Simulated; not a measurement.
Reactions of CH$_{5}$FGaN, SMILES `[NH2][GaH][CH2]F`.

Program: an electronic-structure code. Geometries: PBE0-D4/def2-TZVP. ΔE: electronic, gas phase. CCSD(T)/CBS adds triple-zeta CCSD(T) − MP2 to the extrapolated MP2 energy (def2 sets, frozen cores). This one scheme is used for every species. Functionals use def2-TZVPP. Open shells (•) are unrestricted, without spin–orbit coupling. For Br, Ga outer-core shells are correlated without core-valence functions, which leaves a few kJ/mol of doubt a bond. Scalar relativity is left out up to krypton. Each species was taken in one conformer, which may not be the lowest.

| reaction | CCSD(T)/CBS(def2) (eV) |
| --- | --- |
| `[NH2][GaH][CH2]F` + `CNB(F)[SiH2]Cl` → `C[NH][GaH][CH2]F` + `NB(F)[SiH2]Cl` | ? |
| `[NH2][GaH][CH2]F` + HBr → `[NH2][GaH][Br]` + `CF` | ? |
| `[NH2][GaH][CH2]F` + `CC(F)(S)S` → `F[CH2][GaH][F]` + `CC(N)(S)S` | -0.62 |
| `[NH2][GaH][CH2]F` + `CC(=O)N(C)C` → `[CH3][Ga]([NH2])[CH2]F` + `CNC(C)=O` | -0.70 |
| `[NH2][GaH][CH2]F` + CH₄ → `C[CH2][GaH][NH2]` + H–F | -0.64 |
| `[NH2][GaH][CH2]F` + `O[SiH2]CCl` → `[NH2][GaH][SiH2]O` + `FCCCl` | -0.12 |
| `[NH2][GaH][CH2]F` → `[CH2]F`• + `[NH2][GaH]`• | 3.34 |
| `[NH2][GaH][CH2]F` + CH₃NH₂ → `C[NH][GaH][CH2]F` + NH₃ | ? |
| `[NH2][GaH][CH2]F` → `[CH]F` + `[NH2][GaH2]` | 3.85 |
| `[NH2][GaH][CH2]F` + H₂O → `[NH2][GaH][OH]` + `CF` | -0.89 |

Fill in the missing values. (Estimate.)

The calculation gave: `[NH2][GaH][CH2]F` + `CNB(F)[SiH2]Cl` → `C[NH][GaH][CH2]F` + `NB(F)[SiH2]Cl`: +0.11 eV; `[NH2][GaH][CH2]F` + HBr → `[NH2][GaH][Br]` + `CF`: -1.72 eV; `[NH2][GaH][CH2]F` + CH₃NH₂ → `C[NH][GaH][CH2]F` + NH₃: -0.05 eV.

Largest T1 diagnostic: 0.018, for `[CH]F`.

Wall-clock times of runs on species here (2 to 15 atoms): PBE0-D4/def2-TZVPP single point (27 runs), 0.15 to 11 s each on 2 to 4 threads, plus one NVIDIA H100 GPU for 2 of the runs; PBE0-D4/def2-TZVP vibrational analysis (18 runs), 0.8 s to 5.5 min each on 2 to 4 threads, plus one NVIDIA H100 GPU for one of the runs. They ran on various AMD EPYC, Arm Neoverse and Intel Xeon processors (where recorded). Some hosts and some GPUs were shared, so the times are rough. The program was a development build.
